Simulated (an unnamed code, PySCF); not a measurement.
Gas-phase reaction R1 → P1, each structure at its B3LYP-D3(BJ)/def2-TZVP stationary point, reached from a drawn start; harmonic modes at that level show minima.
P1, ClGeH7OSi (SMILES [OH][GeH3].[SiH3]Cl) (charge 0, multiplicity 1):
```xyz
11

Si    -1.949    -0.011     0.875
Cl    -1.300    -1.977     0.654
H     -3.011    -0.039     1.901
H     -2.486     0.459    -0.411
H     -0.818     0.808     1.343
O      0.365     0.034    -1.346
Ge     1.963     0.332    -0.578
H      0.105    -0.893    -1.294
H      2.159     1.846    -0.711
H      1.917    -0.106     0.899
H      3.054    -0.452    -1.332
```
R1, ClGeH7OSi (SMILES O[SiH3].[Cl][GeH3]) (charge 0, multiplicity 1):
```xyz
11

Cl    -0.632    -2.346     0.416
Ge    -2.089    -0.797    -0.133
H     -3.314    -1.562    -0.648
H     -1.432     0.048    -1.224
H     -2.386    -0.009     1.143
Si     1.849     1.025    -0.157
O      0.852     0.482     1.042
H      1.868     2.497    -0.036
H      1.341     0.644    -1.499
H      3.225     0.489    -0.017
H      0.719    -0.472     1.114
```

P less R. No zero-point or thermal terms; no spin–orbit coupling. One arrangement of each flexible species, with no search for the lowest. No counterpoise correction.

Correlated levels freeze the cores. In cc and def2 sets filled d and f shells under p-block atoms count as core. CBS(a, b) extrapolates the correlation energy as X⁻³ and adds the Hartree–Fock energy of set b.

Run with the unnamed code (Gaussian basis) for Hartree–Fock, density functionals and correlated methods; PySCF for the D3/D4 terms. No computed number here is a measurement.

Estimate the reaction energy that MP2/CBS(def2-TZVPPD, def2-QZVPPD) returns for this input.

10.0 kcal/mol

What reaction energy does BLYP-D3(BJ)/def2-TZVPPD give?

10.7 kcal/mol

What is the computed reaction energy (CCSD/def2-SVPD)?

8.4 kcal/mol

The unnamed code is a program for electronic structure.
